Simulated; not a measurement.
Results at the PBE0-D4/def2-TZVP geometry: HOMO energy (PBE0/def2-TZVPP) -7.49 eV; HOMO–LUMO gap (PBE0/def2-TZVPP) 4.66 eV; size of the dipole moment (ωB97M-V/def2-TZVPP) 0.32 D.

Each molecule was computed in one conformer, which needn't be the lowest.

Problem. Which molecule gave them?
A. `[CH3][SnH2][BH][SiH3]`
B. `[F][AlH][CH2]CCl`
C. `[BH2][SnH]([CH3])[SiH3]`
D. `C[B]([SiH3])[SnH3]`

Solution. A. The others give `C[B]([SiH3])[SnH3]`: -7.20, 4.87, 1.66; `[BH2][SnH]([CH3])[SiH3]`: -7.37, 4.91, 0.80; `[F][AlH][CH2]CCl`: -8.05, 6.89, 1.65.

Wall-clock time of a run on species here: PBE0-D4/def2-TZVP vibrational analysis, 2.7 min. It ran on 4 threads (processor not recorded). Development build of the program.
